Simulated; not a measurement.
Results of a calculation; reference values are marked as such.
Neutral meitnerium, 109 electrons, occupied as [Rn] 5f14 6d7 7s2 (a chosen configuration; the ground configuration is not known).

Level of theory: non-relativistic Kohn-Sham, LDA (Slater exchange, Perdew-Wang correlation), spin-polarised, spherical densities, point nucleus; open shells are filled with parallel spins first (spin-orbit coupling, left out, can overturn this in heavy ions); relativity is left out, which matters for an element this heavy (a radial shooting solver on a logarithmic mesh with Libxc functionals).

Energy parts (hartree):
total: -38377.2338
kinetic: 38368.4272
electron-nucleus: -91016.5994
Hartree: 14833.5576
exchange-correlation: -562.6192

Orbitals (lengths in bohr, moments of r in powers of bohr; r(90%) holds 90 % of the orbital's charge):
1s up: occ. 1; eigenvalue (hartree) -5247.319; r(90%) 0.0246
1s down: occ. 1; eigenvalue (hartree) -5247.319; r(90%) 0.0246
2s up: occ. 1; eigenvalue (hartree) -942.2007; r(90%) 0.0882
2s down: occ. 1; eigenvalue (hartree) -942.1966; r(90%) 0.0882
2p up: occ. 3; eigenvalue (hartree) -916.8995; r(90%) 0.0781
2p down: occ. 3; eigenvalue (hartree) -916.8961; r(90%) 0.0781
3s up: occ. 1; eigenvalue (hartree) -251.3237; r(90%) 0.206
3s down: occ. 1; eigenvalue (hartree) -251.3217; r(90%) 0.206
3p up: occ. 3; eigenvalue (hartree) -238.4273; r(90%) 0.199
3p down: occ. 3; eigenvalue (hartree) -238.4254; r(90%) 0.199
3d up: occ. 5; eigenvalue (hartree) -214.2397; r(90%) 0.177
3d down: occ. 5; eigenvalue (hartree) -214.2371; r(90%) 0.177
4s up: occ. 1; eigenvalue (hartree) -69.56636; r(90%) 0.416
4s down: occ. 1; eigenvalue (hartree) -69.56343; r(90%) 0.416
4p up: occ. 3; eigenvalue (hartree) -63.25184; r(90%) 0.417
4p down: occ. 3; eigenvalue (hartree) -63.24879; r(90%) 0.416
4d up: occ. 5; eigenvalue (hartree) -51.36151; r(90%) 0.413
4d down: occ. 5; eigenvalue (hartree) -51.35807; r(90%) 0.413
4f up: occ. 7; eigenvalue (hartree) -34.60941; r(90%) 0.395
4f down: occ. 7; eigenvalue (hartree) -34.60620; r(90%) 0.395
5s up: occ. 1; eigenvalue (hartree) -16.40686; r(90%) 0.812
5s down: occ. 1; eigenvalue (hartree) -16.40068; r(90%) 0.811
5p up: occ. 3; eigenvalue (hartree) -13.68582; r(90%) 0.839
5p down: occ. 3; eigenvalue (hartree) -13.67946; r(90%) 0.839
5d up: occ. 5; eigenvalue (hartree) -8.75569; r(90%) 0.908
5d down: occ. 5; eigenvalue (hartree) -8.74842; r(90%) 0.907
5f up: occ. 7; eigenvalue (hartree) -2.54063; r(90%) 1.12
5f down: occ. 7; eigenvalue (hartree) -2.52836; r(90%) 1.11
6s up: occ. 1; eigenvalue (hartree) -2.51208; r(90%) 1.76
6s down: occ. 1; eigenvalue (hartree) -2.46641; r(90%) 1.75
6p up: occ. 3; eigenvalue (hartree) -1.65644; r(90%) 1.95
6p down: occ. 3; eigenvalue (hartree) -1.60597; r(90%) 1.94
6d up: occ. 5; eigenvalue (hartree) -0.37260; r(90%) 2.81
6d down: occ. 2; eigenvalue (hartree) -0.31988; r(90%) 2.88
7s up: occ. 1; eigenvalue (hartree) -0.18857; r(90%) 5.14
7s down: occ. 1; eigenvalue (hartree) -0.16914; r(90%) 5.37
7p up: occ. 0; eigenvalue (hartree) -0.06264; r(90%) 7.16
7p down: occ. 0; eigenvalue (hartree) -0.05447; r(90%) 7.55

The highest occupied level is 7s down at -4.602 eV. Virial ratio -V/T = 2.00023. Summed over all electrons, <r^2> = 92.43 bohr^2, which gives a Langevin (diamagnetic) susceptibility term of -73.2 x 10^-6 cm^3/mol. The density falls to 0.001 e/bohr^3 at r = 4.90 bohr. Spin moment in Bohr magnetons: 3.

Timing: the run behind this took 0.4 s of wall time on one thread (processor not recorded).
